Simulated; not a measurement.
# A rate constant, worked out

An elementary step of CH₆FNSi, closed shell (CH₆FNSi ([CH3][SiH]([NH2])[F]) → CH₅NSi ([CH3][SiH][NH]) + HF; Si–F, N–H broken or loosened, F–H formed or tightened). The start structure is the reactant molecule, and the electronic barrier above it is 3.560 eV by CCSD(T) at an estimated basis limit (MP2 extrapolated from triple and quadruple zeta, plus CCSD(T) − MP2 in triple zeta). Computed with an electronic-structure code (basis: def2-TZVPP and def2-QZVPP); correlated methods freeze the cores. Extrapolation: Hartree–Fock as exp(−7.88 √X), correlation as X^−2.97. Harmonic wavenumbers at PBE0-D4/def2-TZVP, in cm⁻¹:

Start: 141, 199, 260, 288, 321, 392, 640, 693, 772, 823, 847, 891, 917, 950, 1283, 1446, 1450, 1585, 2238, 3053, 3134, 3146, 3611, 3704.

Saddle: 158i, 115, 134, 221, 281, 488, 593, 645, 710, 786, 801, 900, 928, 1106, 1132, 1277, 1434, 1437, 2206, 2716, 3053, 3134, 3164, 3629.

Problem. Work out the transition-state-theory rate constant at 500 K from these numbers alone (harmonic vibrations; rotation, path degeneracy and anharmonicity left out), and the Wigner tunnelling factor. Use 1 cm⁻¹ = 1.2398 × 10⁻⁴ eV and k_B = 8.617 × 10⁻⁵ eV/K.

Solution. Zero-point energies, half the sums: start 32784/2 cm⁻¹ = 2.0323 eV; saddle, real modes only, 30890/2 cm⁻¹ = 1.9149 eV.
Barrier with zero-point energy: 3.560 + 1.9149 − 2.0323 = 3.4426 eV.
k_BT = 0.04309 eV, so the barrier is 79.90 k_BT.
Vibrational partition functions from the zero-point level, ln q = −Σ ln(1 − exp(−hν/k_BT)): start 4.954, saddle 5.048.
k = (k_BT/h) exp(ln q‡ − ln q) exp(−E0/k_BT), with log₁₀(k_BT/h in s⁻¹) = 13.02: log₁₀ k = 13.02 + (0.094 − 79.90)/2.3026 = -21.64, so k ≈ 2 × 10^(-22) s⁻¹.
Wigner factor: 1 + (hν‡/k_BT)²/24 = 1 + (0.45)²/24 = 1.01. A change of 1 kcal/mol (0.043 eV) in the barrier would change k by a factor of 2.7 at this temperature.

The T1 diagnostic stays at or below 0.016.

Labels in which every atom is bracketed show which atoms are joined, not bond orders.

For scale, one of the runs: CCSD(T)/def2-TZVPP, 219 basis functions, launched by `dft run in.yaml --threads 4 --pin off --events-out ev --progress --plain --max-ram 9574MiB`. The run took 70 s on 4 CPU threads of an Arm Neoverse V1 (shared host), with 3.4 GiB of host memory at its peak.
